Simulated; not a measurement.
Charge is removed step by step from the 3s down level of Ni, starting from [Ne] 3s(up 1, down 1) 3p6 3d8 4s2. Code: a radial shooting solver on a logarithmic mesh with Libxc functionals. Model: non-relativistic Kohn-Sham, r2SCAN, spin-polarised, spherical densities, point nucleus; open shells are filled with parallel spins first; meta-GGA in the generalised Kohn-Sham scheme. At the starting occupation the eigenvalue is -110.24 eV. Estimate the energy to remove one whole electron from this level, the eigenvalue at the end, and how far E(n) bends from a straight line.

Answer. Delta-SCF 117.87 eV; final eigenvalue -126.00 eV; the deviation from the straight line is -1.978 eV at 0.5 electron removed, the largest on the grid computed. Slater's transition state (half an electron removed) gives 117.75 eV. Integrating minus the eigenvalue over the occupation (Janak's theorem) gives 117.87 eV. The mean slope of the eigenvalue, de/dn, is 15.8 eV per electron.

Cost: 11 timed runs behind this took 0.13 to 0.21 s of wall time each (median 0.14 s), on one thread (processor not recorded).
